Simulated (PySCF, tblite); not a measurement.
Isomers of CH7F2PSi2, one GFN2-xTB conformer each. Single-point energies are computed at PBE0/pcSseg-1 (PySCF, gas phase, no added dispersion term), electronic only.

Question: Rank them by PBE0/pcSseg-1 energy, lowest first (kcal/mol).
A. `[F:1][CH2:2][Si@H:3]([F:4])[SiH2:5][PH2:6]` with F1–C2–Si3–F4 144°, C2–Si3–Si5–P6 -75°, Si3–Si5–P6–H 71° and 164°
B. `[CH3:1][SiH2:2][Si:3]([F:4])([F:5])[PH2:6]` with C1–Si2–Si3–F4 -160°, Si2–Si3–P6–H 47° and -46°

Answer: B (0.0), A (55.3).

GFN2-xTB itself gives, in the same order: 0.0, 41.5. Both levels put the same isomer lowest.

Q: Which frontier levels, dipoles and rotational constants go with these structures?

A: 
| SMILES | HOMO (eV, PBE0/pcSseg-1) | LUMO (eV) | dipole (D) | A, B, C (MHz) |
| --- | --- | --- | --- | --- |
| C[SiH2][Si](F)(F)P | -7.76 | -0.80 | 3.72 | 2137, 1190, 960.3 |
| FC[Si@H](F)[SiH2]P | -7.65 | -1.02 | 0.44 | 2290, 1097, 823.6 |

Q: What happens when harmonic zero-point energies from GFN2-xTB frequencies are added?

A: 
| SMILES | ZPE (kcal/mol) | electronic (kcal/mol) | with ZPE (kcal/mol) |
| --- | --- | --- | --- |
| C[SiH2][Si](F)(F)P | 47.9 | 0.0 | 0.0 |
| FC[Si@H](F)[SiH2]P | 46.4 | 55.3 | 53.8 |

The zero-point energies span 1.5 kcal/mol. The order is unchanged.

Wall times with 13 atoms in the input: PBE0/pcSseg-1 NMR shielding in PySCF (2 runs), 17 to 23 s each. They ran on one thread of Arm Neoverse V2 or Intel Xeon Platinum 8488C. The times give a sense of scale. The hosts were shared with other jobs.
